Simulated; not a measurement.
`O[SiH2]C=S`, 8 atoms. Charge 0, multiplicity 1. All runs use 2 threads of an Arm Neoverse V1 on a shared host. Correlated methods freeze the cores.

Question: How many basis functions does each run have, and how long does it take? RHF-MP2/def2-QZVPP energy; RKS ωB97M-V/def2-SVP energy; RKS ωB97M-V/def2-QZVPP energy; RHF-CCSD(T)/def2-SVP energy; RHF-CCSD(T)/def2-TZVPP energy; RKS PBE-D4/def2-TZVPP energy and forces; RKS PBE0-D4/def2-SVP energy; RKS B2PLYP (frozen core)/def2-TZVPP energy; RKS ωB97M-V/def2-TZVPP energy and forces; RKS ωB97X-V/def2-TZVPP energy; direct RPA on PBE orbitals/def2-TZVPP energy; RKS PBE0-D4/def2-TZVP frequencies. (An estimate is asked.)

Answer: The calculation gave: Other jobs shared the machine, so times are rough.

| level | job | functions | wall time | peak host memory (GiB) |
| --- | --- | --- | --- | --- |
| RKS PBE0-D4/def2-SVP | energy | 84 | 1.4 s | 0.15 |
| RHF-CCSD(T)/def2-SVP | energy | 84 | 3.6 s | 0.24 |
| RKS PBE-D4/def2-TZVPP | energy and forces | 202 | 3.7 s | 0.23 |
| RKS ωB97M-V/def2-SVP | energy | 84 | 6.5 s | 0.23 |
| RKS B2PLYP (frozen core)/def2-TZVPP | energy | 202 | 7.5 s | 0.41 |
| direct RPA on PBE orbitals/def2-TZVPP | energy | 202 | 8 s | 0.41 |
| RKS ωB97X-V/def2-TZVPP | energy | 202 | 11 s | 0.51 |
| RKS ωB97M-V/def2-TZVPP | energy and forces | 202 | 15 s | 0.61 |
| RKS ωB97M-V/def2-QZVPP | energy | 374 | 28 s | 1.2 |
| RHF-MP2/def2-QZVPP | energy | 374 | 30 s | 1.6 |
| RHF-CCSD(T)/def2-TZVPP | energy | 202 | 85 s | 2.4 |
| RKS PBE0-D4/def2-TZVP | frequencies | 160 | 2.2 min | 0.34 |
